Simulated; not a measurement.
Lr V, 99 electrons, occupied as [Rn] 5f13. All-electron calculation, Dirac Kohn-Sham, PBE, spin-unpolarised, spherical densities, finite nucleus; open shells fill j = l - 1/2 first; Fermi nuclear charge, rms radius 5.95 fm (estimated from 0.836 A^(1/3) + 0.57 fm). Program: a radial shooting solver on a logarithmic mesh with Libxc functionals.

Normalised radial functions P(r) = r R(r) (large component), r in bohr:

```
   r/bohr * 5d5/2, o 6p3/2, + 5f7/2 (the largest magnitude, 1.38, reaches the edge; | marks zero, & curves that meet)
0.0007551                             &
0.0008721                             &
 0.001007                             &
 0.001163                             &
 0.001354                             &
 0.001564                             &
 0.001806                             &
 0.002086                             &
 0.002428                             &
 0.002804                             &
 0.003239                             &
  0.00374                             &
 0.004354                             &
 0.005029                             &o
 0.005807                             &o
 0.006707                             &o
 0.007808                             &o
 0.009017                             &o
  0.01041                             & o
  0.01203                             & o
  0.01389                             +*o
  0.01617                             +* o
  0.01867                             +* o
  0.02157                             + *o
  0.02491                             +  *o
    0.029                             +   &
  0.03349                             +  o *
  0.03867                             |+ o  *
  0.04466                             |+o    *
  0.05199                             o+       *
  0.06005                            o| +       *
  0.06935                          o  |  +       *
  0.08009                         o   |   +      *
  0.09324                        o    |    +    *
   0.1077                        o    |      &
   0.1244                          o  |  *    +
   0.1436                           *o|         +
   0.1672                     *       | o        +
   0.1931                *            |    o      +
    0.223              *              |      o   +
   0.2575              *              |     o  +
   0.2974                  *          |   o +
   0.3462                          * o|+
   0.3999                        &    |      *
   0.4618                  + o        |               *
   0.5333             +     o         |                      *
   0.6209         +            o      |                          *
    0.717        +                  o |                         *
   0.8281        +                    |    o                 *
   0.9564         +                   |           o     *
    1.113            +                |           *    o
    1.286               +             |      *           o
    1.485                  +          |   *             o
    1.715                     +       | *             o
    1.996                        +    |*          o
    2.306                          +  *        o
    2.663                           + *    o
    3.075                            +*  o
     3.58                             &o
    4.135                             &
    4.775                             &
```

5d5/2: eigenvalue -194.46 eV, 2 radial nodes at r = 0.137, 0.363 bohr, <r> = 0.713 bohr, 90 % of the charge inside 1.03 bohr. 6p3/2: eigenvalue -65.946 eV, 4 radial nodes at r = 0.0541, 0.151, 0.339, 0.747 bohr, <r> = 1.51 bohr, 90 % of the charge inside 2.16 bohr. 5f7/2: eigenvalue -53.376 eV, 1 radial node at r = 0.353 bohr, <r> = 0.968 bohr, 90 % of the charge inside 1.52 bohr.

Time and hardware: the calculation behind this took 0.26 s (wall time) on one thread (processor not recorded).
